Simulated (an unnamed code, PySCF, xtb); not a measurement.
Stretching the C4–H6 bond in C2H5Al (SMILES C=[CH][AlH2]) (multiplicity 1 held, fragments rigid). Energies count from the point at 1.089 Å.
Geometry at that point (charge 0, multiplicity 1):
```json
[
 {"atom": "Al", "x (Å)": "-0.1364", "y (Å)": "0.1629", "z (Å)": "1.1626"},
 {"atom": "H", "x (Å)": "-0.8151", "y (Å)": "1.5910", "z (Å)": "1.2176"},
 {"atom": "H", "x (Å)": "0.1783", "y (Å)": "-0.6444", "z (Å)": "2.4857"},
 {"atom": "C", "x (Å)": "0.2915", "y (Å)": "-0.5524", "z (Å)": "-0.5896"},
 {"atom": "C", "x (Å)": "0.0180", "y (Å)": "0.1449", "z (Å)": "-1.6988"},
 {"atom": "H", "x (Å)": "0.7594", "y (Å)": "-1.5259", "z (Å)": "-0.7301"},
 {"atom": "H", "x (Å)": "0.2417", "y (Å)": "-0.2199", "z (Å)": "-2.6984"},
 {"atom": "H", "x (Å)": "-0.4483", "y (Å)": "1.1257", "z (Å)": "-1.6579"}
]
```

```csv
level,energy at R = 3.485 Å (eV),cost
GFN2-xTB,4.853,-
R-HF/3-21G,8.399,-
R-HF/6-31G*,8.102,-
U-HF/6-31G*,3.630,-
R-HF/cc-pV(T+d)Z,7.717,-
U-HF/cc-pV(T+d)Z,3.652,-
R-PBE/cc-pV(T+d)Z,5.638,×1
U-PBE/cc-pV(T+d)Z,4.620,-
R-r2SCAN/cc-pV(T+d)Z,5.976,×3
U-r2SCAN/cc-pV(T+d)Z,4.556,-
R-B3LYP/6-31G*,6.228,-
U-B3LYP/6-31G*,4.713,-
R-B3LYP/cc-pV(T+d)Z,6.103,×1
U-B3LYP/cc-pV(T+d)Z,4.708,-
R-wB97X-V/cc-pV(T+d)Z,7.084,×3
U-wB97X-V/cc-pV(T+d)Z,4.784,-
R-MP2/6-31G*,6.009,-
R-MP2/cc-pV(T+d)Z,6.375,-
U-MP2/cc-pV(T+d)Z,5.023,-
R-SCS-MP2/cc-pV(T+d)Z,6.136,-
U-SCS-MP2/cc-pV(T+d)Z,5.130,-
R-CCSD/cc-pV(T+d)Z,5.389,-
U-CCSD/cc-pV(T+d)Z,4.730,-
R-CCSD(T)/cc-pV(T+d)Z,4.002,×10
U-CCSD(T)/cc-pV(T+d)Z,4.760,-
"CASSCF(2,2)/cc-pV(T+d)Z",4.283,-
"SC-NEVPT2 on CASSCF(2,2)/cc-pV(T+d)Z",4.662,-
"FIC-NEVPT4(SD) on CASSCF(2,2)/cc-pV(T+d)Z",4.715,-
"FIC-MRCISD on CASSCF(2,2)/cc-pV(T+d)Z",4.687,-
"FIC-MRCISD+Q on CASSCF(2,2)/cc-pV(T+d)Z",4.721,-
```

The rows run from 3.630 (U-HF/6-31G*) to 8.399 eV (R-HF/3-21G). In cc-pV(T+d)Z the value moves U-HF 3.652, U-MP2 5.023, U-CCSD 4.730, U-CCSD(T) 4.760, a shift of 1.109 from U-HF to U-CCSD(T). The 4 U-functionals in cc-pV(T+d)Z without D3 or D4 span 0.228, from U-r2SCAN to U-wB97X-V. At this length R-CCSD (5.389) ends too high and R-CCSD(T) (4.002) too low, beside 4.760 from U-CCSD(T) and 4.721 from FIC-MRCISD+Q: this is a failure of coupled cluster on a closed-shell reference as the bond breaks, not the bond's true energy.

R- and RO- levels are restricted; in cc, def2 and unpolarised 6-31G sets they are followed outwards from rest. U- levels take the lowest unrestricted solution at each point, which mixes spins at long bonds. Active spaces are followed from a long bond inwards. Levels need not reach the same state.

Correlated levels freeze the cores. Rows in 3-21G, 6-31G* carry no dispersion term and start afresh at each structure (6-31G* with six Cartesian d functions). MP2/6-31G* freezes PySCF's default core.

Doubts at one or more of the structures used: a restricted determinant that unrestricted orbitals would lower (R-HF/3-21G, R-HF/6-31G*, R-HF/cc-pV(T+d)Z, R-PBE/cc-pV(T+d)Z, R-r2SCAN/cc-pV(T+d)Z, R-B3LYP/6-31G*, R-B3LYP/cc-pV(T+d)Z, R-wB97X-V/cc-pV(T+d)Z, R-MP2/6-31G*, R-MP2/cc-pV(T+d)Z, R-SCS-MP2/cc-pV(T+d)Z, R-CCSD/cc-pV(T+d)Z, R-CCSD(T)/cc-pV(T+d)Z); a spin-contaminated determinant (U-HF/6-31G*, U-HF/cc-pV(T+d)Z, U-PBE/cc-pV(T+d)Z, U-r2SCAN/cc-pV(T+d)Z, U-B3LYP/6-31G*, U-B3LYP/cc-pV(T+d)Z, U-wB97X-V/cc-pV(T+d)Z, U-MP2/cc-pV(T+d)Z, U-SCS-MP2/cc-pV(T+d)Z, U-CCSD/cc-pV(T+d)Z, U-CCSD(T)/cc-pV(T+d)Z); other coupled-cluster roots lie near (R-CCSD/cc-pV(T+d)Z, R-CCSD(T)/cc-pV(T+d)Z); T1 above 0.05 (R-CCSD/cc-pV(T+d)Z, R-CCSD(T)/cc-pV(T+d)Z).

Programs: unnamed code (Gaussian orbitals); PySCF for 3-21G rows, 6-31G* rows; xtb for the GFN methods. Values without a source in brackets are computed. The GFN methods have no spin term and hold the electronic entropy of 300 K.

Costs are rough ratios of core time to R-PBE/cc-pV(T+d)Z (about 2.7 s over the structures, on one shared machine); a dash marks a level with no comparable run of its own.

The unnamed code is an electronic-structure program.
